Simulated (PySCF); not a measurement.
Method: PySCF 2.14.0, delta-SCF UKS SCAN, pcX-2 on the ionised atom, pcseg-1 elsewhere, spin-free X2C. Geometries: PBE0-D3(BJ)/def2-SVP; isolated species, one conformer each. Kα1 is taken as the energy difference of the 1s-hole and 2p3/2-hole states at the ground state's geometry. Spin–orbit coupling isn't in the SCF: each 2p doublet comes from a relaxed spin-free hole plus a matrix of the shell (mean-field spin–orbit coupling and the ground-state 2p splitting), with 2p3/2 averaged over its two sublevels.

```csv
site,Si 2p3/2 (eV)
Si4 in `[CH3:1][CH:2]([CH3:3])[Si@@H:4]([PH2:5])[O:6][SiH3:7]`,106.88
Si4 in `[CH3:1][NH:2][Si@@H:3]([SiH3:4])[GeH3:5]`,106.12
Si7 in `[CH3:1][CH2:2][CH2:3][Si@H:4]([PH2:5])[O:6][SiH3:7]`,107.50
silicon in `C=C[SiH2]N`,106.66
```

Q: What are the Si 1s binding energies, and the Kα1 emission energies that follow?

A: 
```
                                                          site      bonded to  1s (eV)  2p3/2 (eV)  Kα1 = 1s − 2p3/2 (eV)
             Si4 in `[CH3:1][NH:2][Si@@H:3]([SiH3:4])[GeH3:5]`     3 H and Si  1845.80      106.12                1739.68
                                       silicon in `C=C[SiH2]N`   N, C and 2 H  1846.54      106.66                1739.88
Si4 in `[CH3:1][CH:2]([CH3:3])[Si@@H:4]([PH2:5])[O:6][SiH3:7]`  O, C, H and P  1846.79      106.88                1739.91
  Si7 in `[CH3:1][CH2:2][CH2:3][Si@H:4]([PH2:5])[O:6][SiH3:7]`      O and 3 H  1847.42      107.50                1739.92
```

Ranges: 1s 1.62 eV, 2p3/2 1.38 eV, Kα1 0.24 eV. A straight-line fit of 1s on 2p3/2 has slope 1.17.

Run times: 4 timed runs behind this (inputs of 11 to 20 atoms) took 26 s to 5.2 min of wall time each, on one thread of AMD EPYC (where recorded). Some hosts were shared with other jobs.
